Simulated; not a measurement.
Question: Coulomb parameter of the 5f shell of the berkelium ion Bk3+ in the model configuration [Rn] 5f7 7p1, as a second difference U = [E(n + 1) + E(n - 1) - 2 E(n)] / (1)^2 with all orbitals relaxed. "Bare": the charge of the atom changes with n. "Screened": the 7p shell takes up the change at fixed total charge, which measures U(5f,5f) + U(7p,7p) - 2 U(5f,7p). Method: scalar-relativistic Kohn-Sham, r2SCAN, spin-unpolarised, spherical densities, finite nucleus; meta-GGA in the generalised Kohn-Sham scheme; Fermi nuclear charge, rms radius 5.82 fm (estimated from 0.836 A^(1/3) + 0.57 fm); computed with a radial shooting solver on a logarithmic mesh with Libxc functionals. Estimate both.

Answer: U(bare) = 15.587 eV, U(screened by 7p) = 5.692 eV, against the Slater integral F0(5f,5f) = 22.169 eV with frozen orbitals.

Cost: 5 timed runs behind this took 0.15 to 0.17 s of wall time each (median 0.17 s), on one thread of AMD EPYC 7R43. The hosts were shared with other jobs.
